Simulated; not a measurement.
All-electron atom: Ge III in [Ar] 3d10 4s2 (the NIST ground configuration).

All-electron calculation, scalar-relativistic Kohn-Sham, exchange-only LDA, spin-polarised, spherical densities, finite nucleus; Fermi nuclear charge, rms radius 4.0742 fm. Program: a radial shooting solver on a logarithmic mesh with Libxc functionals.

Energy parts (Ry):
part                    energy
total              -4184.51444
kinetic             4262.78697
electron-nucleus  -10057.65415
Hartree             1756.74633
exchange            -146.39359

Orbitals (lengths in bohr, moments of r in powers of bohr; r(90%) holds 90 % of the orbital's charge):
orbital,occ.,eigenvalue (Ry),r(90%),<1/r>
1s,2,-805.4435,0.0841,32.33
2s,2,-101.9734,0.326,7.093
2p,6,-89.37638,0.300,6.962
3s,2,-13.66463,0.936,2.281
3p,6,-9.81755,0.998,2.130
3d,10,-3.50789,1.25,1.784
4s,2,-2.08026,2.88,0.6731
4p,0,-1.39173,3.51,0.5521
5s,0,-0.67121,6.80,0.2788
4d,0,-0.60431,5.86,0.3321
4f,0,-0.27120,11.5,0.1493

The highest occupied level is 4s at -28.303 eV. The electron density at the nucleus is 3.193e+04 e/bohr^3 (large components only).

Cost: the run behind this needed 1.8 s of wall time on one thread (processor not recorded).
